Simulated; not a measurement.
C$_{3}$H$_{8}$BNO (`CB[C@@H]1O[C@@H]1N`). Total charge 0; spin multiplicity 1.

Cartesian coordinates in Å:
```
C -1.380 0.977 0.567
B -0.298 0.535 -0.520
C 1.245 0.537 -0.028
O 1.995 -0.348 -0.927
C 1.260 -0.915 0.090
N -0.106 -1.189 -0.406
H -2.393 0.652 0.307
H -1.415 2.069 0.629
H -1.164 0.616 1.581
H -0.519 0.838 -1.668
H 1.870 1.192 0.567
H 1.742 -1.615 0.766
H -0.117 -1.756 -1.249
H -0.721 -1.593 0.292
```

(1) What are the harmonic wavenumbers in cm⁻¹ at PBE0-D4/def2-TZVP (finite differences of forces, unscaled)? (Estimate.)

(2) Is this a minimum?

(3) Give the ideal-gas thermochemistry at 298.15 K and 1 bar (rigid rotor, harmonic oscillator; point group C1, symmetry number 1).

(4) Rotational constants (cm⁻¹)?

## Answers

(1) The program gave: 166, 212, 249, 372, 442, 488, 643, 696, 768, 791, 867, 881, 926, 958, 999, 1007, 1053, 1071, 1104, 1138, 1209, 1256, 1277, 1325, 1409, 1468, 1469, 1607, 2514, 3012, 3078, 3099, 3170, 3202, 3504, 3599.

(2) Yes, all 36 modes are real.

(3) Zero-point energy 305.2 kJ/mol; H(298) − E = 324.0 kJ/mol; entropy 320.2 J/(mol·K), of which translation 164.3, rotation 109.4, vibration 46.6; G(298) − E = 228.5 kJ/mol.

(4) 0.2458, 0.1004, 0.08518.

Wall times of runs on this molecule (14 atoms): PBE0-D4/def2-TZVP relaxation, 34 s; PBE0-D4/def2-TZVP vibrational analysis, 4.2 min. They ran on 4 threads of Arm Neoverse V2. The hosts were shared, so the times are rough. The program was a development build.
